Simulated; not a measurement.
F₄Hf, charge +1, doublet, at a GFN2-xTB geometry (such geometries of metal compounds can be far from the true shape) (the multiplicity is a formal guess) (core potentials on Hf). Base run: PBE0/def2-SVP.

Geometry (Å):
```xyz
5

Hf     0.0000     0.0000     0.0000
F      1.2267     0.8702    -1.0839
F      0.8896    -1.1915     1.1072
F     -1.2114    -0.9243    -1.0561
F     -0.9050     1.2455     1.0328
```
Charge +1, spin multiplicity 2.
Orbitals are unrestricted.
All else is at the program's defaults.
Base energy -446.48677 Eh.

The base run was repeated with changes; each row names its change, and settings that it needs were set with it.

```json
[
 {"change": "base", "ΔE vs base (kcal/mol)": "0.000", "<S^2>": "0.761"},
 {"change": "charge = 1; multiplicity = 4", "ΔE vs base (kcal/mol)": "…", "<S^2>": "…"},
 {"change": "charge = 2; multiplicity = 3", "ΔE vs base (kcal/mol)": "478.9", "<S^2>": "2.039"},
 {"change": "charge = 1; multiplicity = 6; reference = restricted open-shell", "ΔE vs base (kcal/mol)": "432.1", "<S^2>": "8.750"},
 {"change": "reference = restricted open-shell", "ΔE vs base (kcal/mol)": "1.60", "<S^2>": "0.750"},
 {"change": "charge = 0; multiplicity = 1", "ΔE vs base (kcal/mol)": "-334.2", "<S^2>": "0.000"},
 {"change": "charge = 1; multiplicity = 6", "ΔE vs base (kcal/mol)": "…", "<S^2>": "…"},
 {"change": "charge = 3; multiplicity = 2; reference = restricted open-shell", "ΔE vs base (kcal/mol)": "1176.4", "<S^2>": "0.750"},
 {"change": "charge = 3; multiplicity = 2", "ΔE vs base (kcal/mol)": "…", "<S^2>": "…"},
 {"change": "charge = 2; multiplicity = 1", "ΔE vs base (kcal/mol)": "523.4", "<S^2>": "0.000"}
]
```

Q: Complete the blanks.

A: 
- charge = 1; multiplicity = 4, ΔE vs base (kcal/mol): 206.2
- charge = 1; multiplicity = 4, <S^2>: 3.766
- charge = 1; multiplicity = 6, ΔE vs base (kcal/mol): 428.0
- charge = 1; multiplicity = 6, <S^2>: 8.758
- charge = 3; multiplicity = 2, ΔE vs base (kcal/mol): 1118.1
- charge = 3; multiplicity = 2, <S^2>: 1.793

All states are at the same geometry, so the differences are vertical. Another spin state of an ion may lie lower. Anions depend strongly on diffuse functions, and one that lies above the neutral species isn't bound at this level. A row whose <S^2> is well above S(S+1) is a mixture of spin states.
